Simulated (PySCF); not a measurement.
CH4AlCl3O, neutral, multiplicity 1. Atoms are numbered in the order given.

```xyz
10

Al     0.0690    -0.1242     0.2948
Cl    -0.0582     1.9198     0.8581
Cl     1.9602    -1.0589     0.5467
Cl    -1.6946    -1.2582     0.5681
C     -0.6932     0.8521    -2.4261
O      0.1756     0.0182    -1.6289
H     -0.4738     1.9128    -2.2418
H     -1.7150     0.6181    -2.1039
H     -0.5693     0.5911    -3.4851
H      1.0904    -0.0113    -1.9529
```
Charge 0, spin multiplicity 1.

Coordinates come from a B3LYP-D3(BJ)/def2-SVP optimisation. The structure was generated by enumeration; whether it is a known compound was not checked.

Level of theory: PBE/def2-TZVP in PySCF.

ESP charges are fitted to the potential on shells at 1.4 to 2.0 van der Waals radii. Atomic charges (e):

```
atom  meta-Löwdin  Löwdin  Mulliken  ESP fit    IAO
----  -----------  ------  --------  -------  -----
Al1          0.80   -1.31      0.44     0.40   0.89
Cl2         -0.36    0.27     -0.27    -0.24  -0.38
Cl3         -0.35    0.27     -0.27    -0.24  -0.38
Cl4         -0.34    0.28     -0.25    -0.20  -0.37
C5          -0.14   -0.30     -0.23    -0.16  -0.23
O6          -0.42    0.21     -0.24    -0.41  -0.45
H7           0.14    0.12      0.16     0.12   0.17
H8           0.16    0.13      0.16     0.15   0.19
H9           0.14    0.12      0.15     0.14   0.17
H10          0.38    0.22      0.34     0.44   0.40
```
